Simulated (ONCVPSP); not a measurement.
## How hard is this plutonium ONCV potential?

```
Element                 : Pu (Z = 94)
Generator               : ONCVPSP 4.0.1
Type                    : optimised norm-conserving Vanderbilt (ONCV)
Functional              : PBE
Relativity              : scalar-relativistic
Frozen core             : [Xe] 4f14 5d10 6s2
Valence charge          : 14
Reference configuration : 5f6 6p6 7s1.75 (charge +0.25)
Partial waves           : 7s: rc 2.85 bohr, ncon 5, nbas 8, qcut 1.9 1/bohr, 1 projector; 6p: rc 2.25 bohr, ncon 4, nbas 8, qcut 7.7 1/bohr, 3 projectors, debl 0.9 Ha; d scattering state at 0.23 Ha: rc 2.85 bohr, ncon 4, nbas 7, qcut 3.7 1/bohr, 2 projectors, debl 0.5 Ha; 5f: rc 1.75 bohr, ncon 4, nbas 9, qcut 9.1 1/bohr, 1 projector
Local potential         : polynomial inside 1.40 bohr (lpopt 3, dvloc0 0 Ha)
Core correction         : polynomial model core, fcfact 0.5
```

In the d channel the program set the typed energies aside and used 0.050, 0.550 Ha.

For each optimised wave give the share of its norm inside rc, the residual kinetic energy above qcut (Ha) and the cutoffs (Ha) for errors of 10, 1, 0.1 and 0.01 mHa per electron.

| wave | norm inside rc | residual KE | 10 mHa | 1 mHa | 0.1 mHa | 0.01 mHa |
| --- | --- | --- | --- | --- | --- | --- |
| 7s | 0.189 | 1.0e-02 | 2.1 | 16.8 | 20.5 | 23.4 |
| 6p | 0.806 | 1.3e-08 | 11.2 | 15.6 | 19.0 | 21.9 |
| p projector 2 | 0.066 | 1.2e-09 | 7.4 | 13.3 | 17.4 | 20.7 |
| p projector 3 | 0.088 | 5.1e-09 | 10.4 | 15.3 | 19.0 | 22.0 |
| d projector 1 | 0.100 | 6.2e-06 | 2.6 | 4.2 | 5.5 | 7.0 |
| d projector 2 | 0.261 | 7.8e-05 | 4.1 | 5.5 | 7.1 | 10.8 |
| 5f | 0.755 | 2.4e-05 | 30.0 | 35.0 | 38.9 | 63.7 |

The occupied waves need 35 Ha and 39 Ha for 1 and 0.1 mHa. Note: ghosts flagged at negative energy: s at -148.2 eV, s at -7.7 eV; GHOST(+) flagged for p at 188.8 eV. A true bound ghost makes a file unfit for plane-wave use.

Time and hardware: the ONCVPSP run behind this took 7.3 s on one thread (processor not recorded).
